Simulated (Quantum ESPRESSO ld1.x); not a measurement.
Input file for ld1.x (Quantum ESPRESSO 7.5):

```
 &input
    atom='At',
    iswitch=1,
    rel=1,
    lsd=1,
    dft='SLA-VWN',
    config='[Hg] 6p1 6d1',
    verbosity='high',
    prefix='ld1',
    max_out_wfc=37,
    file_charge='ld1.rho',
 /
```

Command: `OMP_NUM_THREADS=1 ld1.x < ld1.in > ld1.out`

Output:

```
     Program LD1 v.7.5 starts

     --------------------------- All-electron run ----------------------------

     scalar relativistic calculation

     atomic number is 85.00
     dft =SLA-VWN   lsd =1 sic =0 latt =0  beta=0.20 tr2=1.0E-14
     Exchange-correlation= SLA-VWN
                           (   1   2   0   0   0   0   0)
     mesh =2131 r(mesh) =  99.22091 a.u. xmin = -8.00 dx = 0.00800
     1 Ry =  13.60569312 eV, c = 137.03599908

     n l     nl                  e(Ry)          e(Ha)          e(eV)
     1 0     1S 1( 1.00)   -7048.867411398   -3524.433705699 -95904.7268642
     2 0     2S 1( 1.00)   -1279.986484682    -639.993242341 -17415.1033122
     2 1     2P 1( 3.00)   -1089.060888979    -544.530444489 -14817.4282477
     3 0     3S 1( 1.00)    -314.129982347    -157.064991174  -4273.9561405
     3 1     3P 1( 3.00)    -259.989873906    -129.994936953  -3537.3424395
     4 0     4S 1( 1.00)     -75.799470830     -37.899735415  -1031.3043390
     4 1     4P 1( 3.00)     -58.070646691     -29.035323345   -790.0913983
     3 2     3D 1( 5.00)    -207.306581702    -103.653290851  -2820.5497330
     5 0     5S 1( 1.00)     -16.161496967      -8.080748484   -219.8883681
     5 1     5P 1( 3.00)     -11.024156952      -5.512078476   -149.9912964
     4 2     4D 1( 5.00)     -38.355316714     -19.177658357   -521.8506688
     6 0     6S 1( 1.00)      -3.691219310      -1.845609655    -50.2215972
     5 2     5D 1( 5.00)      -5.331916452      -2.665958226    -72.5444190
     4 3     4F 1( 7.00)     -16.770530680      -8.385265340   -228.1746939
     6 1     6P 1( 1.00)      -2.569052425      -1.284526212    -34.9537389
     6 2     6D 1( 1.00)      -1.428847323      -0.714423661    -19.4404582
     1 0     1S 2( 1.00)   -7048.865372008   -3524.432686004 -95904.6991168
     2 0     2S 2( 1.00)   -1279.984475781    -639.992237890 -17415.0759797
     2 1     2P 2( 3.00)   -1089.058545804    -544.529272902 -14817.3963672
     3 0     3S 2( 1.00)    -314.128165829    -157.064082915  -4273.9314256
     3 1     3P 2( 3.00)    -259.987907575    -129.993953787  -3537.3156862
     4 0     4S 2( 1.00)     -75.796468788     -37.898234394  -1031.2634941
     4 1     4P 2( 3.00)     -58.067472532     -29.033736266   -790.0482117
     3 2     3D 2( 5.00)    -207.304502883    -103.652251442  -2820.5214492
     5 0     5S 2( 1.00)     -16.152423509      -8.076211755   -219.7649175
     5 1     5P 2( 3.00)     -11.014087821      -5.507043911   -149.8542989
     4 2     4D 2( 5.00)     -38.351769165     -19.175884583   -521.8024020
     6 0     6S 2( 1.00)      -3.616676498      -1.808338249    -49.2073906
     5 2     5D 2( 5.00)      -5.313399428      -2.656699714    -72.2924821
     4 3     4F 2( 7.00)     -16.766645215      -8.383322607   -228.1218295
     6 1     6P 2( 0.00)      -2.471900309      -1.235950154    -33.6319170
     6 2     6D 2( 0.00)      -1.331871357      -0.665935678    -18.1210330

     final scf error:  2.4E-15 reached in  24 iterations

     Etot =  -45706.678480 Ry,  -22853.339240 Ha, -621871.041074 eV
     Total magnetization:    2.00 Bohr mag.

     Ekin =   52240.564178 Ry,   26120.282089 Ha,  710769.084782 eV
     Encl = -114384.069327 Ry,  -57192.034663 Ha,-1556274.545422 eV
     Eh   =   17233.179605 Ry,    8616.589802 Ha,  234469.353238 eV
     Exc  =    -796.352937 Ry,    -398.176468 Ha,  -10834.933672 eV

     normalization and overlap integrals

     s(1S/1S) =  1.000000  <r> =   0.0153  <r2> =    0.0003  r(max) =   0.0093
     s(1S/2S) = -0.044523
     s(1S/3S) = -0.019521
     s(1S/4S) = -0.009785
     s(1S/5S) = -0.004657
     s(1S/6S) = -0.001927
     s(2S/2S) =  1.000000  <r> =   0.0643  <r2> =    0.0049  r(max) =   0.0542
     s(2S/3S) = -0.012689
     s(2S/4S) = -0.006054
     s(2S/5S) = -0.002850
     s(2S/6S) = -0.001176
     s(2P/2P) =  1.000000  <r> =   0.0588  <r2> =    0.0042  r(max) =   0.0455
     s(2P/3P) = -0.009770
     s(2P/4P) = -0.004428
     s(2P/5P) = -0.001960
     s(2P/6P) = -0.000746
     s(3S/3S) =  1.000000  <r> =   0.1660  <r2> =    0.0315  r(max) =   0.1534
     s(3S/4S) = -0.004455
     s(3S/5S) = -0.002020
     s(3S/6S) = -0.000828
     s(3P/3P) =  1.000000  <r> =   0.1686  <r2> =    0.0330  r(max) =   0.1546
     s(3P/4P) = -0.003705
     s(3P/5P) = -0.001581
     s(3P/6P) = -0.000598
     s(4S/4S) =  1.000000  <r> =   0.3634  <r2> =    0.1490  r(max) =   0.3442
     s(4S/5S) = -0.001448
     s(4S/6S) = -0.000581
     s(4P/4P) =  1.000000  <r> =   0.3887  <r2> =    0.1716  r(max) =   0.3640
     s(4P/5P) = -0.001154
     s(4P/6P) = -0.000428
     s(3D/3D) =  1.000000  <r> =   0.1529  <r2> =    0.0273  r(max) =   0.1256
     s(3D/4D) = -0.002719
     s(3D/5D) = -0.000968
     s(3D/6D) = -0.000327
     s(5S/5S) =  1.000000  <r> =   0.7874  <r2> =    0.6939  r(max) =   0.7359
     s(5S/6S) = -0.000361
     s(5P/5P) =  1.000000  <r> =   0.8937  <r2> =    0.8985  r(max) =   0.8166
     s(5P/6P) = -0.000257
     s(4D/4D) =  1.000000  <r> =   0.4066  <r2> =    0.1906  r(max) =   0.3699
     s(4D/5D) = -0.000782
     s(4D/6D) = -0.000261
     s(6S/6S) =  1.000000  <r> =   1.8345  <r2> =    3.7524  r(max) =   1.6642
     s(5D/5D) =  1.000000  <r> =   1.1131  <r2> =    1.4179  r(max) =   0.9659
     s(5D/6D) = -0.000142
     s(4F/4F) =  1.000000  <r> =   0.4177  <r2> =    0.2071  r(max) =   0.3280
     s(6P/6P) =  1.000000  <r> =   2.2267  <r2> =    5.5373  r(max) =   2.0004
     s(6D/6D) =  1.000000  <r> =   3.1285  <r2> =   10.9569  r(max) =   2.8217
     s(1S/1S) =  1.000000  <r> =   0.0153  <r2> =    0.0003  r(max) =   0.0093
     s(1S/2S) = -0.044523
     s(1S/3S) = -0.019521
     s(1S/4S) = -0.009785
     s(1S/5S) = -0.004658
     s(1S/6S) = -0.001954
     s(2S/2S) =  1.000000  <r> =   0.0643  <r2> =    0.0049  r(max) =   0.0542
     s(2S/3S) = -0.012689
     s(2S/4S) = -0.006054
     s(2S/5S) = -0.002850
     s(2S/6S) = -0.001193
     s(2P/2P) =  1.000000  <r> =   0.0588  <r2> =    0.0042  r(max) =   0.0455
     s(2P/3P) = -0.009770
     s(2P/4P) = -0.004428
     s(2P/5P) = -0.001961
     s(2P/6P) = -0.000756
     s(3S/3S) =  1.000000  <r> =   0.1660  <r2> =    0.0315  r(max) =   0.1534
     s(3S/4S) = -0.004455
     s(3S/5S) = -0.002020
     s(3S/6S) = -0.000840
     s(3P/3P) =  1.000000  <r> =   0.1686  <r2> =    0.0330  r(max) =   0.1546
     s(3P/4P) = -0.003705
     s(3P/5P) = -0.001581
     s(3P/6P) = -0.000606
     s(4S/4S) =  1.000000  <r> =   0.3634  <r2> =    0.1490  r(max) =   0.3442
     s(4S/5S) = -0.001448
     s(4S/6S) = -0.000589
     s(4P/4P) =  1.000000  <r> =   0.3887  <r2> =    0.1716  r(max) =   0.3640
     s(4P/5P) = -0.001155
     s(4P/6P) = -0.000434
     s(3D/3D) =  1.000000  <r> =   0.1529  <r2> =    0.0273  r(max) =   0.1256
     s(3D/4D) = -0.002719
     s(3D/5D) = -0.000971
     s(3D/6D) = -0.000319
     s(5S/5S) =  1.000000  <r> =   0.7874  <r2> =    0.6938  r(max) =   0.7359
     s(5S/6S) = -0.000366
     s(5P/5P) =  1.000000  <r> =   0.8932  <r2> =    0.8975  r(max) =   0.8166
     s(5P/6P) = -0.000260
     s(4D/4D) =  1.000000  <r> =   0.4066  <r2> =    0.1906  r(max) =   0.3699
     s(4D/5D) = -0.000784
     s(4D/6D) = -0.000254
     s(6S/6S) =  1.000000  <r> =   1.8199  <r2> =    3.6944  r(max) =   1.6642
     s(5D/5D) =  1.000000  <r> =   1.1092  <r2> =    1.4064  r(max) =   0.9659
     s(5D/6D) = -0.000138
     s(4F/4F) =  1.000000  <r> =   0.4177  <r2> =    0.2070  r(max) =   0.3280
     s(6P/6P) =  1.000000  <r> =   2.2149  <r2> =    5.4897  r(max) =   1.9845
     s(6D/6D) =  1.000000  <r> =   3.1962  <r2> =   11.4775  r(max) =   2.8217

     ------------------------ End of All-electron run ------------------------
```

Run on one thread of a shared host, so times are rough (Intel(R) Xeon(R) Processor @ 2.60GHz): 0.86 s of CPU time, 0.9 s wall, 24 iterations on 2131 mesh points.
